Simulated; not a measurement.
Reactions of CH₇BSSi (`CBS[SiH3]`).

Gas-phase electronic energies from the program, PBE0-D4/def2-TZVP geometries. CCSD(T)/CBS adds triple-zeta CCSD(T) − MP2 to the extrapolated MP2 energy (def2 sets, frozen cores). This one scheme is used for every species. For Se outer-core shells are correlated without core-valence functions, which leaves a few kJ/mol of doubt a bond. Scalar relativity is left out up to krypton. One conformer a species, not always the lowest.

(1) Order these by ΔE at CCSD(T)/CBS, lowest first. (Best estimate.)
A. `CBS[SiH3]` + `O[Si]([SiH3])(Cl)Cl` → `CO[Si]([SiH3])(Cl)Cl` + `BS[SiH3]`
B. `CBS[SiH3]` + H₂ → `BC` + `[SiH3]S`
C. `CBS[SiH3]` + `CC(C)S` → `CC(C)S[SiH3]` + `CBS`
D. `CBS[SiH3]` + `O=C(O)O` → `CBOC(=O)O` + `[SiH3]S`
E. `CBS[SiH3]` + H–F → `CBF` + `[SiH3]S`
F. `CBS[SiH3]` + `NB[SeH]` → `[SiH3]NB[SeH]` + `CBS`

Largest T1 diagnostic: 0.014, for `CBOC(=O)O`.

Answers

(1) E (-53.4 kJ/mol), D (-23.0 kJ/mol), C (-4.7 kJ/mol), F (+7.6 kJ/mol), B (+78.3 kJ/mol), A (+100.1 kJ/mol).

Wall-clock times of runs on species here: PBE0-D4/def2-TZVP vibrational analysis (12 runs), 0.15 s to 3.4 min each. They ran on 2 to 4 threads of various AMD EPYC, Arm Neoverse and Intel Xeon processors (where recorded). Some shared hosts; development build.
